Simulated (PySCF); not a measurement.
Compound: C8H8F2.
Z-matrix (Å and degrees, PBE0-D3(BJ)/def2-SVP geometry), rows numbered from 1:
```
F 
C   1  1.3563
F   2  1.3565  1  107.67
C   2  1.5064  1  109.10  3  -118.26
C   4  1.5504  2  116.91  1  -174.60
C   5  1.5346  4   99.15  2    68.43
C   6  1.3366  5  107.01  4    35.60
C   7  1.5347  6  107.06  5    -0.01
C   8  1.5345  4   97.78  2  -177.17
C   9  1.3363  8  107.06  4    36.58
H   2  1.1015  1  108.23  3   116.73
H   4  1.1011  2  106.66  1    59.42
H   5  1.0969  4  117.17  2   -57.73
H   6  1.0904  5  124.82  4  -147.70
H   7  1.0903  6  128.04  5   176.59
H   8  1.0968  4  117.21  2    57.71
H   9  1.0903  8  124.64  4  -146.71
H  10  1.0903  5  124.65  4   146.69
```

Linear response at PBE0/def2-SVPD (PySCF, frozen core in the response, non-relativistic). One conformer (not necessarily the lowest) at the PBE0-D3(BJ)/def2-SVP geometry, without solvent, vibrations or thermal averaging.

Static isotropic polarisability: 84.00 au (12.45 Å³), principal values 78.6, 85.3, 88.2 au.

**Question.** What is the polarisability at 1064 nm and at the sodium D line?

**Answer.** 84.60 au at 1064 nm (+0.7 %), 86.03 au at 589.3 nm (+2.4 %). The rise at 589.3 nm is 3.36 times that at 1064 nm; a pure ω² law gives 3.26. The lowest singlet lies at 249 nm, shorter than both wavelengths.

**Question.** What is the isotropic C6 coefficient between two such molecules, C6 = (3/π)∫α(iω)² dω?

**Answer.** 3217 au (Eh·bohr⁶) by a ten-point quadrature over imaginary frequencies, which is 1920 eV·Å⁶ or 185 J·nm⁶/mol.

**Question.** Which effective excitation energy ω̄ makes London's formula C6 = (3/4)α²ω̄ exact here?

**Answer.** ω̄ = 4·C6/(3α²) = 0.608 Eh = 16.5 eV. A one-pole form α(ω) = α/(1 − ω²/ω̄²) fitted to the 1064 nm value gives 13.8 eV.

**Question.** How anisotropic is the static polarisability, by Δα² = ½[(α1 − α2)² + (α2 − α3)² + (α3 − α1)²]?

**Answer.** Δα = 8.5 au, or 0.10 of the isotropic value.

**Question.** The lowest 6 singlets have (eV, f): 4.97, 0.000; 5.69, 0.012; 6.62, 0.021; 6.89, 0.124; 6.98, 0.012; 7.13, 0.024. What share of the static polarisability do they carry in the sum over states α = Σ f/ω²?

**Answer.** 3.10 au, 3.7 % of α; the largest term, 1.93 au, is that of the state at 6.89 eV. Their oscillator strengths add up to 0.19. Higher states carry the rest.

**Question.** What three-body coefficient follows from the one-pole estimate C9 = (3/4)·α·C6?

**Answer.** 203000 au. This is an estimate from the two numbers above, not a computed integral.

**Question.** What n − 1 at the D line would an ideal gas of it have at 273.15 K and 1 atm (2.6868 × 10¹⁹ cm⁻³), by n − 1 = 2π·N·α′?

**Answer.** 21.52 × 10⁻⁴, a formal value whether or not that pressure can be reached.

**Question.** How many electrons N does the Slater–Kirkwood formula C6 = (3/4)·√N·α^(3/2) need to give this C6?

**Answer.** N = (4·C6/3)²/α³ = 31.1; the species has 74 electrons in all.

The TDDFT PBE0/def2-SVPD run behind this (18 atoms in its input) took 75 s of wall time on one thread of Arm Neoverse V1, with a peak memory of 1.1 GiB. The host was shared, so the time is rough.
